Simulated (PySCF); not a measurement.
Constitutional and geometric isomers with formula C3H4Cl2. All species are isolated molecules in the gas phase. Strings in code marks are SMILES.

The vertical ionisation energy (Delta-SCF) from two functionals at the same geometries (B3LYP-D3(BJ)/def2-TZVP), both in PySCF: PBE-D3(BJ)/def2-TZVP and M06-2X/def2-TZVP. Delta-SCF ions had no search for a lower state. 

| species | M06-2X/def2-TZVP (eV) |
|---|---|
| `C/C(Cl)=C\Cl` | 9.47 |
| `ClC1(Cl)CC1` | 10.30 |
| `CC=C(Cl)Cl` | 9.47 |

**Question.** What does PBE-D3(BJ)/def2-TZVP give for each?

**Answer.** 
- `C/C(Cl)=C\Cl`: 8.97
- `ClC1(Cl)CC1`: 9.61
- `CC=C(Cl)Cl`: 9.00
Over these rows, drawn at random from the members with no instability flagged (it was tested for open shells, ions and some series alone), PBE minus M06-2X: mean -0.55 eV, from -0.69 eV to -0.46 eV.
